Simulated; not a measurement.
`S=C[SiH2][SnH3]` + H₂S → `S[SiH2][SnH3]` + `C=S`  (ligand exchange at the Si–C bond)

Program: an electronic-structure code. Geometries: PBE0-D4/def2-TZVP. ΔE: electronic, gas phase. CCSD(T)/CBS is the MP2 limit (def2-TZVPP, def2-QZVPP) plus CCSD(T) − MP2 in def2-TZVPP, frozen cores. This one scheme is used for every species. DFT in def2-TZVPP. B3LYP here is the variant with VWN-RPA as its local correlation; programs differ in this. def2 core potentials past Kr. For Sn outer-core shells are correlated without core-valence functions, which leaves a few kJ/mol of doubt a bond. Each species was taken in one conformer, which may not be the lowest.

`S=C[SiH2][SnH3]`:

```xyz
10

S     2.110   -0.162   -2.221
C     0.977    0.716   -1.481
Si   -0.634    0.006   -0.838
Sn   -0.297   -0.449    1.671
H     1.171    1.777   -1.295
H    -0.955   -1.245   -1.565
H    -1.726    1.005   -1.006
H     0.165    0.989    2.467
H     0.930   -1.614    1.889
H    -1.741   -1.022    2.380
```

H₂S:

```xyz
3

S    -0.223   -0.247   -0.523
H    -0.781    0.139    0.634
H     1.004    0.108   -0.111
```

`S[SiH2][SnH3]`:

Z-matrix (Å, degrees):
```
Si
Sn 1 2.564
S 1 2.145 2 111.0
H 1 1.485 2 111.1 3 115.3
H 1 1.488 2 110.6 3 -124.2
H 2 1.709 1 109.1 3 53.2
H 2 1.709 1 111.9 3 172.9
H 2 1.706 1 110.4 3 -65.8
H 3 1.344 1 95.0 2 -54.3
```

`C=S`:

Z-matrix (Å, degrees):
```
C
S 1 1.599
H 1 1.090 2 122.2
H 1 1.090 2 122.2 3 -180.0
```

```
          level  ΔE (kJ/mol)
        PBE0-D4        -53.4
          B3LYP        -52.7
CCSD/def2-TZVPP        -52.7
 MP2/def2-QZVPP        -52.5
```

**Question.** What does CCSD(T)/CBS give? (An estimate is asked.)

**Answer.** Computed: -52.8 kJ/mol. The listed levels differ from it by -0.6, 0.1, 0.1, 0.3 kJ/mol.

Largest T1 diagnostic among the species: 0.016.

From PBE to PBE0 (25 % exact exchange), in def2-TZVPP and without D4, ΔE moves by −3.7 kJ/mol. In def2-TZVPP, CCSD(T) changes the Hartree–Fock value by +9.3 kJ/mol (the triples alone add +1.4 kJ/mol) and MP2 changes it by +8.7 kJ/mol.

CCSD(T)/CBS has its own doubt, a few kJ/mol and more with outer-core shells, so smaller differences from it don't rank the levels.

Wall times of runs on species here (3 to 10 atoms): PBE0-D4/def2-TZVPP single point (4 runs), 0.25 to 4.3 s each on 2 to 4 threads; PBE0-D4/def2-TZVP vibrational analysis (3 runs), 2.9 s to 2.7 min each on 2 threads; CCSD(T)/def2-QZVPP single point (2 runs), 8 to 19 s each on 2 threads; MP2/def2-QZVPP single point (2 runs), 24 to 27 s each on 2 to 4 threads; PBE0-D4/def2-TZVP relaxation (4 runs), 0.6 to 70 s each on 2 to 4 threads; CCSD(T)/def2-TZVPP single point (4 runs), 0.3 s to 3.5 min each on 2 to 4 threads. The processor was Arm Neoverse V1 (where recorded). Some hosts were shared, so the times are rough. The program was a development build.
